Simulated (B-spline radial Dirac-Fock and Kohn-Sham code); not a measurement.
Scattering functions of Db²⁺

System: dubnium as Db²⁺ in the configuration [Rn] 5f14 6d2 7s1 (predicted ground configuration).

Calculated with an atomic code on a B-spline grid, using configuration-average Dirac-Fock orbitals. f₀ is the Fourier transform of the spherical electron density, S the Waller-Hartree incoherent function, and s = sin θ/λ.

```
s (Å⁻¹)       f₀       S
      0  103.000   0.000
   0.04  102.300   0.822
   0.05  101.916   1.253
   0.07  100.926   2.304
   0.08  100.330   2.899
    0.1   98.968   4.173
   0.13   96.585   6.170
   0.16   93.926   8.166
   0.21   89.187  11.372
   0.26   84.357  14.368
   0.33   77.795  18.209
   0.41   70.898  22.264
   0.52   62.760  27.400
   0.65   55.079  32.824
   0.82   47.465  39.152
   1.03   40.571  45.919
    1.3   34.052  53.298
   1.63   27.855  60.354
   2.06   21.534  66.737
   2.59   16.469  72.729
   3.26   13.232  78.975
    4.1   10.742  84.695
   5.16    8.023  89.270
```

f₀ starts at the number of electrons, 103, and has fallen to half at s ≈ 0.73 Å⁻¹. The sum of ⟨r²⟩ over the electrons is 60.42 bohr².
